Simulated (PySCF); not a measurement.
Screening by computed properties: pick the candidate that meets the target.

All species are isolated and taken at one optimised geometry (atoms past krypton carry core potentials, spin–orbit coupling is left out). Electronic properties by PySCF.

The conformers computed, where there is a choice (atom-mapped SMILES and torsion angles):
- `[GeH3:1][C:2]#[C:3][SiH2:4][c:5]1[cH:6][cH:7][cH:8][o:9]1`: C3–Si4–C5–C6 3°

The conformers of `[SiH3]N[SiH]1OCCO1` aren't listed.

Problem. Wanted: lowest singlet excitation between 5 eV and 6.3 eV (TDDFT CAM-B3LYP/def2-SVPD) and static isotropic polarisability below 124 au (CAM-B3LYP/def2-SVPD), at PBE0-D3(BJ)/def2-SVP geometries. Which candidate meets both?
A. `[O+]#[C-]->[Pd](<-[AsH3])(<-[AsH3])<-[AsH3]`
B. `[GeH3][C]#C[SiH2]c1ccco1`
C. `C[N+]#[C-]->[Ga]([Cl])([Cl])[Cl]`
D. `[H][Si]([H])(N(C)CC)N(C)CC`
E. `CC#[N]->[Ga]([Cl])([Cl])[Cl]`

Solution. D. Computed values:
```
                                    species  lowest singlet excitation  static isotropic polarisability
[O+]#[C-]->[Pd](<-[AsH3])(<-[AsH3])<-[AsH3]                    4.44 eV                         157.9 au
                   [GeH3][C]#C[SiH2]c1ccco1                    5.62 eV                         129.4 au
                 [H][Si]([H])(N(C)CC)N(C)CC                    6.06 eV                         117.9 au
           C[N+]#[C-]->[Ga]([Cl])([Cl])[Cl]                    6.55 eV                          99.6 au
               CC#[N]->[Ga]([Cl])([Cl])[Cl]                    6.77 eV                          98.0 au
```

Problem. Wanted: HOMO–LUMO gap above 9.8 eV (CAM-B3LYP/def2-SVPD) and HOMO energy below -7.8 eV (CAM-B3LYP/def2-SVPD), at PBE0-D3(BJ)/def2-SVP geometries. Which candidate meets both?
A. `[O+]#[C-]->[Pd](<-[AsH3])(<-[AsH3])<-[AsH3]`
B. `[H][Si]([H])(N(C)CC)N(C)CC`
C. `[SiH3]N[SiH]1OCCO1`
D. `CC#[N]->[Ga]([Cl])([Cl])[Cl]`
E. `[GeH3][C]#C[SiH2]c1ccco1`

Solution. C. Computed values:
```
                                    species  HOMO–LUMO gap  HOMO energy
[O+]#[C-]->[Pd](<-[AsH3])(<-[AsH3])<-[AsH3]        7.75 eV     -7.26 eV
                   [GeH3][C]#C[SiH2]c1ccco1        8.49 eV     -8.06 eV
                 [H][Si]([H])(N(C)CC)N(C)CC        8.84 eV     -7.58 eV
               CC#[N]->[Ga]([Cl])([Cl])[Cl]        9.51 eV     -9.76 eV
                         [SiH3]N[SiH]1OCCO1       10.10 eV     -9.12 eV
```

Run times: 6 timed runs behind this (TDDFT CAM-B3LYP/def2-SVPD; inputs of 10 to 27 atoms) took 70 s to 10 min of wall time each (median 3.9 min), on one thread of Arm Neoverse V1 or Intel Xeon at 2.5 GHz. The hosts were shared with other jobs, which can slow a run.
